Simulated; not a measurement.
Reactions of C2H9B2N (`BN(C)BC`).

Computed with an electronic-structure code on PBE0-D4/def2-TZVP structures; ΔE is electronic, products minus reactants. CCSD(T)/CBS is the MP2 limit (def2-TZVPP, def2-QZVPP) plus CCSD(T) − MP2 in def2-TZVPP, frozen cores. This one scheme is used for every species. DFT in def2-TZVPP. def2 core potentials past Kr. For As, Ge, I outer-core shells are correlated without core-valence functions, which leaves a few kJ/mol of doubt a bond. Scalar relativity is left out up to krypton. One conformer a species, not always the lowest. Close contacts that the SMILES don't draw, and that count in the energies: I···B 2.47 Å in `BC(Cl)I`.

```json
{"reaction": "`BN(C)BC` + `[SiH3]C[AsH2]` → `B[AsH]C[SiH3]` + `CBNC`", "PBE0-D4 (kcal/mol)": "17.2", "r2SCAN-D4 (kcal/mol)": "17.4", "MP2/CBS(def2) (kcal/mol)": "18.4", "CCSD(T)/CBS(def2) (kcal/mol)": "18.2"}
{"reaction": "`BN(C)BC` + `[SiH3]S` → `CBS[SiH3]` + `BNC`", "PBE0-D4 (kcal/mol)": "-1.2", "r2SCAN-D4 (kcal/mol)": "-1.2", "MP2/CBS(def2) (kcal/mol)": "0.3", "CCSD(T)/CBS(def2) (kcal/mol)": "0.6"}
{"reaction": "`BN(C)BC` + `C[S][Ge][F]` → `BN(C)B(C)F` + `C[S][GeH]`", "PBE0-D4 (kcal/mol)": "-10.0", "r2SCAN-D4 (kcal/mol)": "-9.6", "MP2/CBS(def2) (kcal/mol)": "-8.4", "CCSD(T)/CBS(def2) (kcal/mol)": "-9.7"}
{"reaction": "`BN(C)BC` → `CB(C)BN`", "PBE0-D4 (kcal/mol)": "8.6", "r2SCAN-D4 (kcal/mol)": "8.7", "MP2/CBS(def2) (kcal/mol)": "12.1", "CCSD(T)/CBS(def2) (kcal/mol)": "11.2"}
{"reaction": "`BN(C)BC` + `CS[SiH3]` → `CB[SiH2]SC` + `BNC`", "PBE0-D4 (kcal/mol)": "24.3", "r2SCAN-D4 (kcal/mol)": "25.2", "MP2/CBS(def2) (kcal/mol)": "28.5", "CCSD(T)/CBS(def2) (kcal/mol)": "26.8"}
{"reaction": "`BN(C)BC` + `C[SiH2][SiH2][AlH2]` → `CB[SiH2][SiH2][AlH2]` + `BN(C)C`", "PBE0-D4 (kcal/mol)": "37.0", "r2SCAN-D4 (kcal/mol)": "38.1", "MP2/CBS(def2) (kcal/mol)": "41.6", "CCSD(T)/CBS(def2) (kcal/mol)": "39.6"}
{"reaction": "`BN(C)BC` + `CC(Cl)I` → `BC(Cl)I` + `CBN(C)C`", "PBE0-D4 (kcal/mol)": "22.7", "r2SCAN-D4 (kcal/mol)": "23.0", "MP2/CBS(def2) (kcal/mol)": "25.7", "CCSD(T)/CBS(def2) (kcal/mol)": "25.5"}
{"reaction": "`BN(C)BC` + `C=C(N)[SiH3]` → `C=C([SiH3])NC` + `BN(B)C`", "PBE0-D4 (kcal/mol)": "19.1", "r2SCAN-D4 (kcal/mol)": "19.7", "MP2/CBS(def2) (kcal/mol)": "19.4", "CCSD(T)/CBS(def2) (kcal/mol)": "19.0"}
{"reaction": "`BN(C)BC` + `NC(F)S` → `BNC(F)S` + `CBNC`", "PBE0-D4 (kcal/mol)": "-9.2", "r2SCAN-D4 (kcal/mol)": "-9.1", "MP2/CBS(def2) (kcal/mol)": "-8.1", "CCSD(T)/CBS(def2) (kcal/mol)": "-8.5"}
{"reaction": "`BN(C)BC` + `OB1CC1` → `CC1CB1O` + `BN(B)C`", "PBE0-D4 (kcal/mol)": "12.3", "r2SCAN-D4 (kcal/mol)": "12.9", "MP2/CBS(def2) (kcal/mol)": "11.5", "CCSD(T)/CBS(def2) (kcal/mol)": "11.5"}
```

Largest T1 diagnostic: 0.015, for `C[S][GeH]`.

Wall times of runs on species here (6 to 15 atoms): PBE0-D4/def2-TZVPP single point (26 runs), 0.85 to 6 s each on 2 to 4 threads; r2SCAN-D4/def2-TZVPP single point (26 runs), 1.5 to 10 s each on 2 to 4 threads; MP2/def2-QZVPP single point (25 runs), 4.6 to 57 s each on 2 to 4 threads, plus one NVIDIA H100 GPU for one of the runs; CCSD(T)/def2-QZVPP single point, 36 s on one NVIDIA H100 GPU, with 2 threads; CCSD(T)/def2-TZVPP single point (26 runs), 5.5 s to 20 min each on 2 to 4 threads, plus one NVIDIA H100 GPU for 2 of the runs; PBE0-D4/def2-TZVP vibrational analysis (20 runs), 28 s to 5.3 min each on 2 to 4 threads, plus one NVIDIA H100 GPU for one of the runs. They ran on various AMD EPYC, Arm Neoverse and Intel Xeon processors (where recorded). Some hosts and some GPUs were shared, and the program was a development build.
